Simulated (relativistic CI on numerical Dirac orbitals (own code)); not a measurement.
## Pa4+: 5d photoemission

Computed with this model: Dirac-Coulomb-Breit CI, orbitals from a KLI potential per configuration, a model potential for QED, valence Slater integrals scaled by 0.8, multiplet model of photoemission in the sudden approximation; configurations [Rn] 5f → [Xe] 4f14 5d9 5f 6s2 6p6; 300 K; Lorentzian 1.12 eV and Gaussian 0.6 eV FWHM. Energies are those of the free ion, without screening or charge transfer. The energies are binding energies and can lie tens of eV above those of solids. S is read from ⟨S²⟩ = S(S + 1).

Computed curve for free ion, scaled to 100 at the maximum (points under 2 are left out and the grid is thinned):

Energy (eV), Intensity and a bar:
```
    131.0        2.1 
    131.4        2.4 
    131.8        2.8 
    132.2        3.3 
    132.4        3.6 
    132.8        4.5 #
    133.2        5.8 #
    133.6        8.1 ##
    134.0       11.9 ###
    134.4       17.7 #####
    134.6       20.9 ######
    135.0       27.8 ########
    135.4       33.6 ##########
    135.8       42.6 ############
    136.2       64.1 ###################
    136.6       88.2 ##########################
    137.0       95.3 #############################
    137.2       96.4 #############################
    137.6      100.0 ##############################
    138.0       86.5 ##########################
    138.4       58.0 #################
    138.8       37.1 ###########
    139.2       27.1 ########
    139.4       23.9 #######
    139.8       18.8 #####
    140.2       16.3 ####
    140.6       16.4 ####
    141.0       15.0 ####
    141.4       12.0 ###
    141.8       10.4 ###
    142.0       10.5 ###
    142.4       12.0 ###
    142.8       16.4 ####
    143.2       26.6 ########
    143.6       45.2 #############
    144.0       60.1 ##################
    144.4       55.6 ################
    144.6       50.6 ###############
    145.0       43.3 #############
    145.4       39.1 ###########
    145.8       39.2 ###########
    146.2       38.3 ###########
    146.6       30.8 #########
    146.8       25.0 #######
    147.2       14.9 ####
    147.6        9.1 ##
    148.0        6.2 #
    148.4        4.6 #
    148.8        3.6 
    149.2        2.9 
    149.4        2.7 
    149.8        2.2 
    157.0        2.1 
    157.4        3.5 
    157.8        6.2 #
    158.2        9.0 ##
    158.4        9.0 ##
    158.8        6.4 #
    159.2        3.5 
    159.6        2.1
```

The ground state has S = 0.50, and the centroid lies at 140.59 eV.
